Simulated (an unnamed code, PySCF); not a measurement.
C$_{6}$H$_{13}$Al (SMILES C=[CH][Al]([CH2]C)[CH2]C), singlet, geometry from GFN2-xTB (such geometries of metal compounds can be far from the true shape), with bond 5-2 at 1.4 times its length. Base run: CASSCF(4,4)/STO-3G (PySCF).

Here is a job for PySCF.
```python
from pyscf import gto, scf, mcscf
import numpy

mol = gto.M(
    atom='''
Al   -0.04355464   -0.01773900    0.21647265
C     0.94626582    0.19420985    1.95082908
C     1.43732012    1.63342925    2.19746651
H     1.82185079   -0.47166734    2.00167864
H     0.05597944   -0.21914523    3.13929192
H     0.59593762    2.32407908    2.24270273
H     2.09150222    1.96087063    1.38986194
H     1.99080888    1.71032558    3.13441040
C     0.95940141   -0.06769484   -1.52419050
C     0.90596237   -1.43729636   -2.22625577
H     2.01679513    0.19385861   -1.36190204
H     0.58404745    0.68857952   -2.23020699
H    -0.12465600   -1.74015463   -2.40713579
H     1.37025498   -2.20414609   -1.60713160
H     1.42615244   -1.41395091   -3.18500557
C    -2.02577469   -0.15749894    0.21811013
C    -2.70871715   -0.18493725   -0.92695115
H    -2.61295068   -0.20570596    1.13895880
H    -3.78884893   -0.25438089   -0.98237285
H    -2.20177757   -0.13732710   -1.88178324
''',
    basis='sto-3g',
    verbose=4,
)

mf = scf.RHF(mol)
mf.kernel()
mc = mcscf.CASSCF(mf, 4, 4)
mc.fix_spin_(ss=0.0)
mc.kernel()
occ = numpy.linalg.eigvalsh(mc.fcisolver.make_rdm1(mc.ci, mc.ncas, mc.nelecas))[::-1]
ss = mc.fcisolver.spin_square(mc.ci, mc.ncas, mc.nelecas)[0]
print('natural occupations', occ.round(4), ' <S^2>', round(ss, 4))
```

Programs used: unnamed code, PySCF; a row that names a program was run with it.

The base run was repeated with changes; each row names its change, and settings that it needs were set with it.

```json
[
 {"change": "base", "ΔE vs base (kcal/mol)": "0.000", "natural occupations": "1.91 1.88 0.12 0.09", "<S^2> of the state": "0.00"},
 {"change": "active space = 8 electrons, 9 orbitals", "ΔE vs base (kcal/mol)": "(withheld)", "natural occupations": "(withheld)", "<S^2> of the state": "0.00"},
 {"change": "state_average = 2 states", "ΔE vs base (kcal/mol)": "(withheld)", "natural occupations": "-", "<S^2> of the state": "-"},
 {"change": "orbitals = fixed (CASCI); correction = SC-NEVPT2", "ΔE vs base (kcal/mol)": "-193.2", "natural occupations": "2.00 1.98 0.02 0.00", "<S^2> of the state": "0.00"},
 {"change": "active space = 4 electrons, 6 orbitals", "ΔE vs base (kcal/mol)": "-0.345", "natural occupations": "1.91 1.88 0.12 0.09 0.00 0.00", "<S^2> of the state": "0.00"},
 {"change": "fix_spin_ = off", "ΔE vs base (kcal/mol)": "0.000", "natural occupations": "1.91 1.88 0.12 0.09", "<S^2> of the state": "0.00"},
 {"change": "code = unnamed; correction = SC-NEVPT2, all electrons", "ΔE vs base (kcal/mol)": "-202.7", "natural occupations": "-", "<S^2> of the state": "-"},
 {"change": "active space = 8 electrons, 7 orbitals", "ΔE vs base (kcal/mol)": "(withheld)", "natural occupations": "(withheld)", "<S^2> of the state": "0.00"},
 {"change": "orbitals = fixed (CASCI)", "ΔE vs base (kcal/mol)": "46.53", "natural occupations": "2.00 1.98 0.02 0.00", "<S^2> of the state": "0.00"},
 {"change": "solver = newton", "ΔE vs base (kcal/mol)": "0.000", "natural occupations": "1.91 1.88 0.12 0.09", "<S^2> of the state": "0.00"},
 {"change": "correction = SC-NEVPT2", "ΔE vs base (kcal/mol)": "-202.7", "natural occupations": "1.91 1.88 0.12 0.09", "<S^2> of the state": "0.00"}
]
```

Task: Complete the blanks.

Result: 
- active space = 8 electrons, 9 orbitals, ΔE vs base (kcal/mol): -23.43
- active space = 8 electrons, 9 orbitals, natural occupations: 1.98 1.97 1.91 1.88 0.12 0.09 0.03 0.02 0.00
- state_average = 2 states, ΔE vs base (kcal/mol): 26.14
- active space = 8 electrons, 7 orbitals, ΔE vs base (kcal/mol): -12.07
- active space = 8 electrons, 7 orbitals, natural occupations: 2.00 1.97 1.91 1.88 0.12 0.09 0.03

Active orbitals are taken around the Fermi level unless the row says otherwise; CASSCF can end in different local minima, and two programs can end on different orbitals. State-averaged rows give the lowest state.
